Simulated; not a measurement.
Species: Er4+. Configuration: [Xe] 4f9 6p1 (not the ground configuration). Calculated with a radial shooting solver on a logarithmic mesh with Libxc functionals: scalar-relativistic Kohn-Sham, r2SCAN, spin-polarised, spherical densities, finite nucleus; open shells are filled with parallel spins first (spin-orbit coupling, left out, can overturn this in heavy ions); meta-GGA in the generalised Kohn-Sham scheme; Fermi nuclear charge, rms radius 5.2516 fm.

Normalised radial functions P(r) = r R(r), r in bohr:

r           4f up  4f down  5d down
0.0008582  0.0000   0.0000   0.0000
0.0009991  0.0000   0.0000   0.0000
0.001154   0.0000   0.0000   0.0000
0.001343   0.0000   0.0000   0.0000
0.001564   0.0000   0.0000   0.0000
0.001821   0.0000   0.0000   0.0000
0.002103   0.0000   0.0000   0.0000
0.002448   0.0000   0.0000   0.0000
0.002849   0.0000   0.0000   0.0001
0.003317   0.0000   0.0000   0.0001
0.003831   0.0000   0.0000   0.0002
0.00446    0.0000   0.0000   0.0002
0.005192   0.0000   0.0000   0.0004
0.006044   0.0000   0.0000   0.0005
0.006981   0.0000   0.0000   0.0008
0.008126   0.0000   0.0000   0.0012
0.009461   0.0000   0.0000   0.0018
0.01101    0.0001   0.0001   0.0027
0.01272    0.0001   0.0001   0.0039
0.01481    0.0002   0.0002   0.0058
0.01724    0.0004   0.0004   0.0086
0.02007    0.0006   0.0006   0.0125
0.02336    0.0011   0.0011   0.0182
0.02698    0.0018   0.0018   0.0255
0.03141    0.0031   0.0031   0.0362
0.03657    0.0052   0.0051   0.0505
0.04257    0.0087   0.0086   0.0693
0.04916    0.0139   0.0137   0.0918
0.05723    0.0225   0.0222   0.1206
0.06663    0.0359   0.0355   0.1541
0.07757    0.0562   0.0556   0.1904
0.08958    0.0845   0.0835   0.2242
0.1043     0.1270   0.1256   0.2541
0.1214     0.1862   0.1841   0.2706
0.1413     0.2657   0.2627   0.2650
0.1632     0.3618   0.3575   0.2318
0.19       0.4850   0.4791   0.1618
0.2212     0.6274   0.6194   0.0563
0.2575     0.7809   0.7705  -0.0755
0.2974     0.9256   0.9128  -0.2078
0.3462     1.0620   1.0467  -0.3296
0.4031     1.1650   1.1481  -0.4038
0.4692     1.2169   1.2002  -0.4050
0.5463     1.2086   1.1938  -0.3206
0.6309     1.1464   1.1354  -0.1667
0.7345     1.0336   1.0280   0.0531
0.855      0.8874   0.8888   0.3007
0.9954     0.7250   0.7338   0.5378
1.15       0.5706   0.5859   0.7178
1.338      0.4189   0.4394   0.8343
1.558      0.2882   0.3099   0.8608
1.814      0.1839   0.2034   0.7974
2.095      0.1108   0.1263   0.6720
2.438      0.0587   0.0694   0.5097
2.839      0.0278   0.0341   0.3503
3.305      0.0118   0.0146   0.2146
3.817      0.0046   0.0056   0.1183
4.443      0.0014   0.0017   0.0540
5.173      0.0003   0.0004   0.0205
6.022      0.0001   0.0001   0.0063
6.954      0.0000   0.0000   0.0016
8.096      0.0000   0.0000   0.0003
9.425      0.0000   0.0000   0.0000

4f up: eigenvalue -72.238 eV, 0 radial nodes, <r> = 0.691 bohr, 90 % of the charge inside 1.14 bohr. 4f down: eigenvalue -66.000 eV, 0 radial nodes, <r> = 0.707 bohr, 90 % of the charge inside 1.18 bohr. 5d down (empty): eigenvalue -42.335 eV, 2 radial nodes at r = 0.237, 0.710 bohr, <r> = 1.74 bohr, 90 % of the charge inside 2.57 bohr.

The calculation behind this took 0.24 s of wall time on one thread of Arm Neoverse V2. The host was shared, so the time is rough.
